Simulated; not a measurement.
Reactions of C₃H₈Ge, SMILES `C[CH](C)[GeH]`.

Computed with an electronic-structure code on PBE0-D4/def2-TZVP structures; ΔE is electronic, products minus reactants. CCSD(T)/CBS is the MP2 limit (def2-TZVPP, def2-QZVPP) plus CCSD(T) − MP2 in def2-TZVPP, frozen cores. This one scheme is used for every species. DFT in def2-TZVPP. Elements past krypton have def2 core potentials. For Br, Ga, Ge, Hf outer-core shells are correlated without core-valence functions, which leaves a few kJ/mol of doubt a bond. Scalar relativity is left out up to krypton. One conformer a species, not always the lowest.

```json
{"reaction": "`C[CH](C)[GeH]` + `[F][Al]([F])[Br]` → `C[CH](C)[Ge][F]` + `[F][AlH][Br]`", "MP2/CBS(def2) (kJ/mol)": "55", "PBE-D4 (kJ/mol)": "37", "CCSD/CBS(def2) (kJ/mol)": "56"}
{"reaction": "`C[CH](C)[GeH]` + `[NH2][GaH][CH2]F` → `[CH3][Ga]([NH2])[CH2]F` + `C[CH2][GeH]`", "MP2/CBS(def2) (kJ/mol)": "-39", "PBE-D4 (kJ/mol)": "-35", "CCSD/CBS(def2) (kJ/mol)": "-39"}
{"reaction": "`C[CH](C)[GeH]` + `[NH2][GeH2][OH]` → `C[NH][GeH2][OH]` + `C[CH2][GeH]`", "MP2/CBS(def2) (kJ/mol)": "39", "PBE-D4 (kJ/mol)": "29", "CCSD/CBS(def2) (kJ/mol)": "33"}
{"reaction": "`C[CH](C)[GeH]` + `O=C(O)O` → `COC(=O)O` + `C[CH2][GeH]`", "MP2/CBS(def2) (kJ/mol)": "51", "PBE-D4 (kJ/mol)": "42", "CCSD/CBS(def2) (kJ/mol)": "42"}
{"reaction": "`C[CH](C)[GeH]` + `[OH][AlH][Cl]` → `CC(C)[O][AlH][Cl]` + `[GeH2]`", "MP2/CBS(def2) (kJ/mol)": "70", "PBE-D4 (kJ/mol)": "52", "CCSD/CBS(def2) (kJ/mol)": "55"}
{"reaction": "`C[CH](C)[GeH]` + `C[NH][Hf]([Cl])([O]C)[N](C)C` → `C[O][Hf]([Cl])([N](C)C)[N](C)C` + `C[CH2][GeH]`", "MP2/CBS(def2) (kJ/mol)": "24", "PBE-D4 (kJ/mol)": "18", "CCSD/CBS(def2) (kJ/mol)": "24"}
{"reaction": "`C[CH](C)[GeH]` + `NB(N)O` → `CC(C)OB(N)N` + `[GeH2]`", "MP2/CBS(def2) (kJ/mol)": "66", "PBE-D4 (kJ/mol)": "50", "CCSD/CBS(def2) (kJ/mol)": "52"}
{"reaction": "`C[CH](C)[GeH]` + H₂S → `[SH][GeH]` + `CCC`", "MP2/CBS(def2) (kJ/mol)": "-129", "PBE-D4 (kJ/mol)": "-142", "CCSD/CBS(def2) (kJ/mol)": "-129"}
{"reaction": "`C[CH](C)[GeH]` + `CN(C)[Si]O` → `C[N](C)[GeH]` + `CC(C)[Si]O`", "MP2/CBS(def2) (kJ/mol)": "17", "PBE-D4 (kJ/mol)": "9", "CCSD/CBS(def2) (kJ/mol)": "20"}
```

(1) Give the CCSD(T)/CBS values in the same order. (Estimate.)

Largest T1 diagnostic: 0.016, for `C[N](C)[GeH]`.

## Answers

(1) Computed: 54, -38, 35, 44, 57, 23, 54, -129, 16 kJ/mol.

Wall times of runs on species here (3 to 25 atoms): PBE-D4/def2-TZVPP single point (24 runs), 0.2 to 23 s each on 2 to 4 threads, plus one NVIDIA H100 GPU for 3 of the runs; MP2/def2-QZVPP single point (20 runs), 2.8 to 39 s each on 2 to 4 threads, plus one NVIDIA H100 GPU for 4 of the runs; CCSD(T)/def2-QZVPP single point (4 runs), 6.5 s to 3.2 min each on 2 threads; PBE0-D4/def2-TZVP vibrational analysis (18 runs), 2.9 s to 3.3 min each on 2 to 4 threads, plus one NVIDIA H100 GPU for one of the runs. They ran on various AMD EPYC, Arm Neoverse and Intel Xeon processors (where recorded). Some hosts and some GPUs were shared with other jobs. The program was a development build.
